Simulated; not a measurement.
Po60+, configuration [Ar] 3d6. All-electron calculation, scalar-relativistic Kohn-Sham, exchange-only LDA, spin-polarised, spherical densities, point nucleus; open shells are filled with parallel spins first (spin-orbit coupling, left out, can overturn this in heavy ions). Program: a radial shooting solver on a logarithmic mesh with Libxc functionals.

Unscreened Slater integrals over Kohn-Sham orbitals (hartree). They are taken over the spin-up orbitals. Empty in this configuration: 4s.

integral     value
F0(3d,3d)   6.2004
F2(3d,3d)   3.1999
F4(3d,3d)   2.0688
F0(3d,3p)   5.7651
F2(3d,3p)   2.7670
G1(3d,3p)   2.9557
G3(3d,3p)   1.9781
F0(3d,3s)   5.7731
G2(3d,3s)   2.3519
F0(3d,4s)   3.5734
G2(3d,4s)  0.35192
F0(3p,3p)   5.5166
F2(3p,3p)   2.7533
F0(3p,3s)   5.5132
G1(3p,3s)   3.5934
F0(3p,4s)   3.5027
G1(3p,4s)  0.37100
F0(3s,3s)   5.5222
F0(3s,4s)   3.5029
G0(3s,4s)  0.28516
F0(4s,4s)   2.8616

Derived for the open shells (J is the average intra-shell exchange parameter used in DFT+U). 3d: Racah B = F2/49 - 5 F4/441 = 0.04185 hartree, C = 35 F4/441 = 0.1642 hartree, C/B = 3.92, F4/F2 = 0.647, J = (F2 + F4)/14 = 0.3763 hartree.

Cost: the run behind this took 0.15 s of wall time on one thread (processor not recorded).
